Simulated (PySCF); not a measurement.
# NQR parameters of `InChI=1S/C2H5BGe/c1-2-4-3/h1H,3-4H2`

Cartesian coordinates in Å; atom numbers follow the order of the lines, from 1:
```xyz
9

B    -1.548    1.016    0.108
Ge   -0.516   -0.755   -0.131
C     1.336   -0.354    0.101
C     2.504   -0.055    0.267
H    -1.256    1.956   -0.590
H    -2.429    1.145    0.922
H    -0.878   -1.869    0.867
H    -0.691   -1.310   -1.560
H     3.537    0.207    0.408
```

Calculated values (PySCF integrals, density fitting): field gradients with picture change, PBE0/pcJ-1 (dyall-v2z on Ge), two-component X2C with spin–orbit coupling (screened-nuclear two-electron part), no solvent, finite nuclei, PBE0-D3(BJ)/def2-SVP geometry.

Quadrupole moments (barn): 73Ge -0.196, 11B 0.04059.

Q: Give Vzz, the asymmetry η and eQq/h.

A: 
```
nucleus  atoms  Vzz (au)     η  eQq/h (MHz)
   73Ge    Ge2     0.973  0.70        -44.8
    11B     B1     0.616  0.13         5.88
```

Q: What do the heavy atoms' gradients become without picture change, and without relativity?

A: 
```csv
atoms,with picture change,without,non-relativistic
Ge2,0.973,1.002,0.935
```

Vzz in au. Without picture change the untransformed operator acts on decoupled orbitals, whose amplitude near the nucleus is too large.

Timing: of two timed runs behind this (PBE0/pcJ-1 Ge:dyall-v2z NMR shielding; inputs of 9 atoms), the shorter needed 19 s of wall time and the longer 55 s, on one thread of AMD EPYC 7B13. The hosts were shared, so the times are rough.
